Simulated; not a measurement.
Ionisation of the curium ion Cm+, [Rn] 5f7 7s2, to [Rn] 5f8 as the strength of local exchange is varied. Calculated with a radial shooting solver on a logarithmic mesh with Libxc functionals: scalar-relativistic Kohn-Sham, Slater X-alpha exchange (alpha = 2/3 is LDA exchange), no correlation, spin-polarised, spherical densities, point nucleus; open shells are filled with parallel spins first (spin-orbit coupling, left out, can overturn this in heavy ions).

alpha,E(Cm+) (hartree),exchange (hartree),IE (eV),-e of the level emptied (eV),<r> of it (bohr)
0.561,-31122.8246,-406.7839,12.473,8.792 (7s),3.659
0.594,-31146.9751,-431.0603,12.361,8.990 (7s),3.635
0.667,-31200.4683,-484.8990,12.079,9.439 (7s),3.584
0.687,-31215.1406,-499.6821,11.995,9.564 (7s),3.570
0.758,-31267.2851,-552.2754,11.669,10.016 (7s),3.520
0.937,-31399.1476,-685.6545,10.680,11.210 (7s),3.401
0.97,-31423.5198,-710.3664,10.473,11.438 (7s),3.380

NIST Atomic Spectra Database: 12.4 +/- 0.4 eV (semi-empirical). The Delta-SCF value meets it near alpha = 0.58. Open shells are spherical and high-spin; term and fine-structure splittings are not resolved. Spin-orbit splitting is averaged out at the scalar-relativistic level.

Timing: 14 timed runs behind this took 0.43 to 0.5 s of wall time each (median 0.47 s), on one thread (processor not recorded).
